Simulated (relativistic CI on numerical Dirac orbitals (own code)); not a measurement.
**Electric-dipole transitions in Cn7+**

Computed by Dirac-Coulomb-Breit CI, orbitals from a KLI potential per configuration, model QED, unscaled Slater integrals (own radial code, finite nucleus).

Configurations in the expansion (outside the closed core [Xe] 4f14 5d10 5f14): 6s2.6p6.6d5, 6s2.6p6.6d4.7s, 6s2.6p6.6d4.6f, 6s2.6p6.6d3.7s.7p, 6s2.6p6.6d4.7p, 6s2.6p5.6d6, 6s2.6p6.6d3.6f.7s, 6s2.6p6.6d4.8s, 6s.6p6.6d6, 6s2.6p6.6d3.7s2, 6s2.6p6.6d2.6f.7s2, 6s2.6p6.6d2.7s2.7p, 6s2.6p6.6d2.7s2.8s, 6p6.6d7, 6p5.6d8. Double excitations out of closed p, d and f shells are left out; levels of such configurations are missing from the list, as are those of other unlisted configurations, and high levels can miss mixing partners.

```csv
λ vac (Å),Lower,Upper,A (s⁻¹),log gf,S velocity/length
390.78,6s2.6p6.6d5 4G_11/2 [5],6s2.6p6.6d4.7p 2G°_9/2 [189],1.03e+10,0.37,0.70
393.29,6s2.6p6.6d5 4G_7/2 [4],6s2.6p6.6d4.7p 4F°_5/2 [179],1.14e+10,0.20,0.74
393.87,6s2.6p6.6d5 4G_11/2 [5],6s2.6p6.6d4.7p 2H°_9/2 [184],4.17e+09,-0.01,0.75
393.94,6s2.6p6.6d5 4G_9/2 [7],6s2.6p6.6d4.7p 4F°_7/2 [192],5.23e+09,-0.01,0.74
395.25,6s2.6p6.6d5 4G_11/2 [5],6s2.6p6.6d4.7p 6F°_9/2 [183],3.82e+09,-0.05,0.70
396.05,6s2.6p6.6d5 6S_5/2 [1],6s2.6p6.6d4.7p 4P°_3/2 [136],5.91e+09,-0.26,0.74
398.08,6s2.6p6.6d5 4G_9/2 [7],6s2.6p6.6d4.7p 2F°_7/2 [186],8.61e+09,0.21,0.72
399.01,6s2.6p6.6d5 4G_11/2 [5],6s2.6p6.6d4.7p 4G°_11/2 [177],3.69e+09,0.02,0.69
406.38,6s2.6p6.6d5 2F_7/2 [9],6s2.6p6.6d4.7p 4F°_7/2 [192],5.60e+09,0.04,0.74
472.69,6s2.6p6.6d5 4G_7/2 [4],6s2.6p6.6d4.7p 2F°_7/2 [132],2.92e+09,-0.11,0.49
473.06,6s2.6p6.6d5 6S_5/2 [2],6s2.6p6.6d4.7p 4G°_5/2 [122],4.94e+09,0.00,0.49
478.22,6s2.6p6.6d5 6S_5/2 [1],6s2.6p6.6d4.7p 4P°_5/2 [103],6.59e+09,0.13,0.50
478.72,6s2.6p6.6d5 6S_5/2 [2],6s2.6p6.6d4.7p 4H°_7/2 [119],2.93e+09,-0.09,0.50
481.63,6s2.6p6.6d5 6S_5/2 [1],6s2.6p6.6d4.7p 4D°_7/2 [101],5.55e+09,0.19,0.50
484.34,6s2.6p6.6d5 4G_7/2 [4],6s2.6p6.6d4.7p 4H°_9/2 [129],2.08e+09,-0.14,0.50
484.63,6s2.6p6.6d5 2I_13/2 [19],6s2.6p6.6d4.7p 2H°_11/2 [167],4.23e+09,0.25,0.46
484.64,6s2.6p6.6d5 4G_11/2 [5],6s2.6p6.6d4.7p 2H°_11/2 [131],6.46e+09,0.44,0.48
491.86,6s2.6p6.6d5 4G_9/2 [7],6s2.6p6.6d4.7p 2H°_11/2 [131],2.11e+09,-0.04,0.49
501.17,6s2.6p6.6d5 6S_5/2 [1],6s2.6p6.6d4.7p 4P°_3/2 [95],3.67e+09,-0.26,0.50
542.88,6s2.6p6.6d4.7s 6D_9/2 [33],6s2.6p6.6d4.7p 4G°_11/2 [177],7.03e+09,0.57,0.75
```

Terms are leading LS components. Brackets give the number of a level in order of energy, since labels repeat. The list gives strong lines, with weight on those to low levels, among the lowest 200 of 1774 levels, so that lines to higher ones, which can be the strongest, are missing. Levels whose partners in the same complex of configurations lie outside the list can be far off, and so can their lines. Rates are taken at the computed energies, electric ones in the length gauge. A velocity-to-length ratio far from 1 marks an uncertain rate.

At this charge configurations can still be misplaced by up to about 7 % of their energy. Terms inside the open d or f shell come out 10 to 20 % too wide with unscaled integrals. Levels and lines within the n = 5 or 6 shells can be off by up to 10 % or somewhat more, and those that change n by about 2 %, since core polarisation is missing.

LS names give the leading component of a level, which can be under half, so a name can repeat, a term be missing and a line seem to break the LS rules.

Run time: the run behind this took 3.8 s on one thread of Arm Neoverse N1. The host was shared, so the time is rough.
